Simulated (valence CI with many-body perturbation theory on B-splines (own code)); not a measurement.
Forbidden lines of Th XLII

Computed by configuration interaction combined with many-body perturbation theory (CI+MBPT): three valence electrons over a frozen Dirac-Fock core [Kr] 4d10, radial functions for each j: 7 s, 7 p, 7 d, 7 f, 4 g, 2 h, with the one-electron correlation potential Σ1, the two-electron term Σ2, the three-electron term Σ3, Breit, model QED; selected CI, second order for the rest, scaled by the run's own slope (own B-spline code, finite nucleus).

The last digits are not significant, and no measured levels were compared; by estimate large intervals hold to a few tenths of a per cent, small ones and those within an open d or f shell to about a per cent. Excitations out of the core, of the other parity, are not computed and may begin above about 234 eV (a cautious bound); beyond it only levels of the ground parity were kept, without lifetimes.

Lines 1 to 50 of 120 in falling wavelength, among levels below 233.75 eV, chosen from the decays that carry over 1 % of a level's rate. Wavelengths and rates use the calculated energies. Electric multipoles are in the length gauge, E1 and E2 with the static RPA response of the core. S is in atomic units (e²a₀⁴ for E2 and M2, e²a₀⁶ for E3), for M1 in squared Bohr magnetons. Weak lines are less certain than strong ones. Lines between different terms over intervals too small for the method are left out, as are lines whose strength nearly cancels.

Levels are named by their leading jj configuration (3d3/2^4 stands for four electrons in 3d with j = 3/2), which in mixed levels can hold well under half, so a name can repeat and another be missing. Letters in brackets count levels of one name in rising energy.

| λ vac (Å) | Upper | Lower | Type | A (s⁻¹) | S (a.u.) |
| --- | --- | --- | --- | --- | --- |
| 4503 | (4f5/2^2 4f7/2) J=7/2 [a] | (4f5/2^2 4f7/2) J=9/2 [a] | M1 | 1.47e+02 | 3.97e+00 |
| 3662 | (4f5/2^2 4f7/2) J=15/2 | (4f5/2^2 4f7/2) J=13/2 | M1 | 2.50e+02 | 7.28e+00 |
| 3324 | (4f5/2 4f7/2^2) J=1/2 | (4f5/2 4f7/2^2) J=3/2 [a] | M1 | 1.95e+02 | 5.30e-01 |
| 3277 | (4f5/2 4f7/2^2) J=15/2 | (4f5/2 4f7/2^2) J=13/2 [a] | M1 | 2.05e+02 | 4.28e+00 |
| 3244 | (4f5/2^2 4f7/2) J=9/2 [a] | (4f5/2^2 4f7/2) J=11/2 [a] | M1 | 2.26e+02 | 2.85e+00 |
| 3069 | (4f5/2^2 4f7/2) J=9/2 [b] | (4f5/2^2 4f7/2) J=7/2 [b] | M1 | 5.95e+02 | 6.37e+00 |
| 2997 | (4f5/2^3) J=5/2 | (4f5/2^3) J=3/2 | M1 | 6.61e+01 | 3.96e-01 |
| 2326 | (4f5/2^2 4f7/2) J=1/2 | (4f5/2^2 4f7/2) J=3/2 [a] | M1 | 4.91e+02 | 4.58e-01 |
| 2265 | (4f5/2^2 4f7/2) J=3/2 [b] | (4f5/2^2 4f7/2) J=3/2 [a] | M1 | 8.44e+02 | 1.46e+00 |
| 2240 | (4f5/2^2 4f7/2) J=13/2 | (4f5/2^2 4f7/2) J=11/2 [a] | M1 | 2.01e+03 | 1.17e+01 |
| 2230 | (4f5/2 4f7/2^2) J=13/2 [b] | (4f5/2 4f7/2^2) J=11/2 [a] | M1 | 1.23e+02 | 7.10e-01 |
| 2199 | (4f5/2 4f7/2^2) J=11/2 [b] | (4f5/2 4f7/2^2) J=9/2 [a] | M1 | 7.53e+02 | 3.56e+00 |
| 2174 | (4f5/2^2 4f7/2) J=3/2 [b] | (4f5/2^2 4f7/2) J=5/2 [a] | M1 | 2.40e+02 | 3.66e-01 |
| 2142 | (4f5/2^2 4f7/2) J=5/2 [b] | (4f5/2^2 4f7/2) J=5/2 [a] | M1 | 2.47e+02 | 5.40e-01 |
| 2120 | (4f5/2 4f7/2^2) J=7/2 [c] | (4f5/2 4f7/2^2) J=5/2 [b] | M1 | 9.05e+02 | 2.56e+00 |
| 1991 | (4f5/2^2 4f7/2) J=5/2 [a] | (4f5/2^3) J=5/2 | M1 | 6.26e+02 | 1.10e+00 |
| 1944 | (4f5/2^2 4f7/2) J=11/2 [b] | (4f5/2^2 4f7/2) J=13/2 | M1 | 2.30e+02 | 7.51e-01 |
| 1920 | (4f5/2^2 4f7/2) J=3/2 [a] | (4f5/2^3) J=5/2 | M1 | 3.56e+02 | 3.74e-01 |
| 1873 | (4f5/2^2 4f7/2) J=7/2 [a] | (4f5/2^3) J=5/2 | M1 | 4.10e+01 | 8.00e-02 |
| 1820 | (4f5/2^2 4f7/2) J=9/2 [b] | (4f5/2^2 4f7/2) J=7/2 [a] | M1 | 3.93e+01 | 8.79e-02 |
| 1793 | (4f5/2 4f7/2^2) J=11/2 [a] | (4f5/2^2 4f7/2) J=11/2 [b] | M1 | 4.50e+02 | 1.15e+00 |
| 1791 | (4f5/2 4f7/2^2) J=17/2 | (4f5/2 4f7/2^2) J=15/2 | M1 | 1.07e+03 | 4.11e+00 |
| 1589 | (4f5/2 4f7/2^2) J=3/2 [a] | (4f5/2^2 4f7/2) J=5/2 [b] | M1 | 1.41e+03 | 8.37e-01 |
| 1571 | (4f5/2 4f7/2^2) J=3/2 [a] | (4f5/2^2 4f7/2) J=3/2 [b] | M1 | 3.12e+02 | 1.79e-01 |
| 1532 | (4f5/2^2 4f7/2) J=11/2 [b] | (4f5/2^2 4f7/2) J=9/2 [a] | M1 | 7.76e+02 | 1.24e+00 |
| 1490 | (4f5/2 4f7/2^2) J=9/2 [a] | (4f5/2^2 4f7/2) J=7/2 [b] | M1 | 8.64e+02 | 1.06e+00 |
| 1438 | (4f5/2 4f7/2^2) J=7/2 [b] | (4f5/2^2 4f7/2) J=7/2 [c] | M1 | 1.75e+03 | 1.54e+00 |
| 1438 | (4f5/2 4f7/2^2) J=7/2 [b] | (4f5/2 4f7/2^2) J=9/2 [b] | M1 | 7.95e+02 | 7.01e-01 |
| 1382 | (4f5/2 4f7/2^2) J=13/2 [a] | (4f5/2^2 4f7/2) J=13/2 | M1 | 3.11e+03 | 4.26e+00 |
| 1370 | (4f5/2 4f7/2^2) J=9/2 [b] | (4f5/2^2 4f7/2) J=9/2 [b] | M1 | 4.94e+03 | 4.71e+00 |
| 1370 | (4f5/2^2 4f7/2) J=7/2 [c] | (4f5/2^2 4f7/2) J=9/2 [b] | M1 | 5.13e+02 | 3.92e-01 |
| 1368 | (4f5/2 4f7/2^2) J=7/2 [a] | (4f5/2^2 4f7/2) J=7/2 [b] | M1 | 9.39e+02 | 7.13e-01 |
| 1323 | (4f5/2 4f7/2^2) J=15/2 | (4f5/2^2 4f7/2) J=15/2 | M1 | 6.84e+03 | 9.39e+00 |
| 1320 | (4f5/2^2 4f7/2) J=7/2 [b] | (4f5/2^3) J=5/2 | M1 | 1.24e+04 | 8.49e+00 |
| 1296 | (4f5/2^2 4f7/2) J=9/2 [b] | (4f5/2^2 4f7/2) J=9/2 [a] | M1 | 1.61e+03 | 1.30e+00 |
| 1266 | (4f5/2 4f7/2^2) J=5/2 [a] | (4f5/2^2 4f7/2) J=3/2 [b] | M1 | 1.91e+03 | 8.61e-01 |
| 1255 | (4f5/2 4f7/2^2) J=13/2 [b] | (4f5/2 4f7/2^2) J=13/2 [a] | M1 | 7.81e+02 | 8.01e-01 |
| 1250 | (4f5/2 4f7/2^2) J=11/2 [b] | (4f5/2^2 4f7/2) J=9/2 [b] | M1 | 2.52e+03 | 2.19e+00 |
| 1204 | (4f5/2 4f7/2^2) J=7/2 [c] | (4f5/2^2 4f7/2) J=7/2 [c] | M1 | 3.23e+03 | 1.67e+00 |
| 1196 | (4f5/2^2 4f7/2) J=5/2 [a] | (4f5/2^3) J=3/2 | M1 | 1.03e+04 | 3.93e+00 |
| 1185 | (4f5/2^2 4f7/2) J=7/2 [c] | (4f5/2^2 4f7/2) J=5/2 [b] | M1 | 6.29e+03 | 3.11e+00 |
| 1170 | (4f5/2^2 4f7/2) J=3/2 [a] | (4f5/2^3) J=3/2 | M1 | 9.71e+03 | 2.31e+00 |
| 1134 | (4f5/2^3) J=5/2 | (4f5/2^3) J=9/2 | E2 | 1.56e+00 | 1.56e-02 |
| 1129 | (4f5/2^2 4f7/2) J=11/2 [a] | (4f5/2^3) J=9/2 | M1 | 2.20e+04 | 1.41e+01 |
| 1118 | (4f5/2 4f7/2^2) J=9/2 [a] | (4f5/2^2 4f7/2) J=7/2 [a] | M1 | 6.98e+03 | 3.61e+00 |
| 1109 | (4f7/2^3) J=9/2 [a] | (4f5/2 4f7/2^2) J=11/2 [a] | M1 | 1.32e+03 | 6.66e-01 |
| 1088 | (4f5/2 4f7/2^2) J=11/2 [b] | (4f5/2^2 4f7/2) J=11/2 [b] | M1 | 9.73e+03 | 5.58e+00 |
| 1070 | (4f7/2^3) J=9/2 [a] | (4f5/2 4f7/2^2) J=7/2 [a] | M1 | 8.46e+03 | 3.84e+00 |
| 1067 | (4f5/2 4f7/2^2) J=1/2 | (4f5/2^2 4f7/2) J=3/2 [b] | M1 | 1.34e+04 | 1.20e+00 |
| 1061 | (4f7/2^3) J=15/2 | (4f5/2 4f7/2^2) J=15/2 | M1 | 1.07e+04 | 7.61e+00 |

Cost: the run behind this took 54 s of wall time on one thread of Intel Xeon at 2.3 GHz. The host was shared, so the time is rough.
